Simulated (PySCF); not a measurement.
Here is a job for PySCF.
```python
from pyscf import gto, scf, dft

mol = gto.Mole()
mol.atom = '''
    Ge   -0.00000000   -0.00000000    0.00000000
    H    -0.67646658   -0.62768487   -1.22444324
    H     0.64960409   -0.61379055    1.24584600
    H    -1.22136068    0.65887921    0.65193009
    H     1.24822317    0.58259622   -0.67333286
'''
mol.basis = 'def2-sv(p)'
mol.charge = 1
mol.spin = 1
mol.verbose = 4
mol.symmetry = True
mol.build()

mf = dft.UKS(mol)
mf.xc = 'pbe0'
mf.kernel()
mf.analyze()
```

**Question.** What does this run give for the nuclear repulsion energy, total energy, <S^2>, HOMO energy, number of basis functions?

**Answer.** 
| Quantity | Value |
|---|---|
| nuclear repulsion energy | 45.4595 Eh |
| total energy | -2078.4244 Eh |
| <S^2> | 0.757 |
| HOMO energy | -16.60 eV |
| number of basis functions | 40 |

These values belong to the state on which the SCF converged, which isn't shown to be the lowest.
